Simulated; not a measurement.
C7H5⁺. The state is a singlet with charge 1. Geometry r2SCAN-D4/def2-SVP.

```xyz
12

C     0.528    0.411    1.393
C    -0.462   -0.126   -0.678
C     0.241   -0.818   -1.691
C     1.426   -0.891   -0.871
C     0.783   -0.203    0.184
C    -0.834    0.855    1.281
C    -1.450    0.534    0.024
H     0.003   -1.168   -2.701
H     1.171    0.555    2.262
H    -1.355    1.390    2.083
H     2.423   -1.318   -1.027
H    -2.474    0.781   -0.260
```

B3LYP takes the VWN-RPA correlation. The restricted singlet is unstable towards broken spin symmetry in Hartree–Fock (as tested in another run); at PBE-D4/def2-SVP, PBE-D4/def2-TZVP, BLYP-D4/def2-TZVP, B3LYP-D4/def2-TZVP and others this wasn't settled. Another isomer (singlet) lies 0.03 eV lower at r2SCAN-D4/def2-TZVP; other spin states weren't run for this one.

Question: Estimate the orbital energies around the gap (eV) with PBE-D4/def2-SVP, PBE-D4/def2-TZVP, BLYP-D4/def2-TZVP, B3LYP-D4/def2-TZVP, PBE0-D4/def2-SVP.

Answer: 
```json
{"orbital": "HOMO−9", "PBE-D4/def2-SVP": "-18.14", "PBE-D4/def2-TZVP": "-18.12", "BLYP-D4/def2-TZVP": "-17.94", "B3LYP-D4/def2-TZVP": "-19.57", "PBE0-D4/def2-SVP": "-20.01"}
{"orbital": "HOMO−8", "PBE-D4/def2-SVP": "-17.69", "PBE-D4/def2-TZVP": "-17.70", "BLYP-D4/def2-TZVP": "-17.54", "B3LYP-D4/def2-TZVP": "-19.18", "PBE0-D4/def2-SVP": "-19.56"}
{"orbital": "HOMO−7", "PBE-D4/def2-SVP": "-16.53", "PBE-D4/def2-TZVP": "-16.49", "BLYP-D4/def2-TZVP": "-16.35", "B3LYP-D4/def2-TZVP": "-17.90", "PBE0-D4/def2-SVP": "-18.30"}
{"orbital": "HOMO−6", "PBE-D4/def2-SVP": "-16.03", "PBE-D4/def2-TZVP": "-15.93", "BLYP-D4/def2-TZVP": "-15.66", "B3LYP-D4/def2-TZVP": "-16.99", "PBE0-D4/def2-SVP": "-17.45"}
{"orbital": "HOMO−5", "PBE-D4/def2-SVP": "-15.68", "PBE-D4/def2-TZVP": "-15.59", "BLYP-D4/def2-TZVP": "-15.51", "B3LYP-D4/def2-TZVP": "-16.95", "PBE0-D4/def2-SVP": "-17.38"}
{"orbital": "HOMO−4", "PBE-D4/def2-SVP": "-15.19", "PBE-D4/def2-TZVP": "-15.11", "BLYP-D4/def2-TZVP": "-15.00", "B3LYP-D4/def2-TZVP": "-16.40", "PBE0-D4/def2-SVP": "-16.79"}
{"orbital": "HOMO−3", "PBE-D4/def2-SVP": "-14.87", "PBE-D4/def2-TZVP": "-14.78", "BLYP-D4/def2-TZVP": "-14.68", "B3LYP-D4/def2-TZVP": "-16.10", "PBE0-D4/def2-SVP": "-16.49"}
{"orbital": "HOMO−2", "PBE-D4/def2-SVP": "-13.31", "PBE-D4/def2-TZVP": "-13.23", "BLYP-D4/def2-TZVP": "-13.00", "B3LYP-D4/def2-TZVP": "-14.30", "PBE0-D4/def2-SVP": "-14.69"}
{"orbital": "HOMO−1", "PBE-D4/def2-SVP": "-13.22", "PBE-D4/def2-TZVP": "-13.10", "BLYP-D4/def2-TZVP": "-12.99", "B3LYP-D4/def2-TZVP": "-13.88", "PBE0-D4/def2-SVP": "-14.23"}
{"orbital": "HOMO", "PBE-D4/def2-SVP": "-11.88", "PBE-D4/def2-TZVP": "-11.77", "BLYP-D4/def2-TZVP": "-11.57", "B3LYP-D4/def2-TZVP": "-12.46", "PBE0-D4/def2-SVP": "-12.82"}
{"orbital": "LUMO", "PBE-D4/def2-SVP": "-9.33", "PBE-D4/def2-TZVP": "-9.23", "BLYP-D4/def2-TZVP": "-9.03", "B3LYP-D4/def2-TZVP": "-8.46", "PBE0-D4/def2-SVP": "-8.44"}
{"orbital": "LUMO+1", "PBE-D4/def2-SVP": "-8.59", "PBE-D4/def2-TZVP": "-8.51", "BLYP-D4/def2-TZVP": "-8.32", "B3LYP-D4/def2-TZVP": "-7.78", "PBE0-D4/def2-SVP": "-7.73"}
{"orbital": "LUMO+2", "PBE-D4/def2-SVP": "-4.83", "PBE-D4/def2-TZVP": "-4.85", "BLYP-D4/def2-TZVP": "-4.70", "B3LYP-D4/def2-TZVP": "-3.82", "PBE0-D4/def2-SVP": "-3.49"}
{"orbital": "LUMO+3", "PBE-D4/def2-SVP": "-3.54", "PBE-D4/def2-TZVP": "-3.56", "BLYP-D4/def2-TZVP": "-3.49", "B3LYP-D4/def2-TZVP": "-2.88", "PBE0-D4/def2-SVP": "-2.12"}
{"orbital": "LUMO+4", "PBE-D4/def2-SVP": "-3.21", "PBE-D4/def2-TZVP": "-3.55", "BLYP-D4/def2-TZVP": "-3.41", "B3LYP-D4/def2-TZVP": "-2.67", "PBE0-D4/def2-SVP": "-2.11"}
{"orbital": "LUMO+5", "PBE-D4/def2-SVP": "-2.97", "PBE-D4/def2-TZVP": "-3.23", "BLYP-D4/def2-TZVP": "-3.23", "B3LYP-D4/def2-TZVP": "-2.46", "PBE0-D4/def2-SVP": "-2.01"}
```

Wall times with 12 atoms in the input: PBE-D4/def2-SVP single point, 0.95 s; PBE0-D4/def2-SVP single point, 1.1 s; PBE-D4/def2-TZVP single point, 2.3 s; BLYP-D4/def2-TZVP single point, 2.4 s; B3LYP-D4/def2-TZVP single point, 2.8 s. They ran on 4 threads of Arm Neoverse V2. Launch command: `dft run in.yaml --threads 4 --pin off --events-out ev --progress --plain --max-ram 4787MiB`. This isn't a like-for-like benchmark. The hosts were shared with other jobs. The program was a development build.
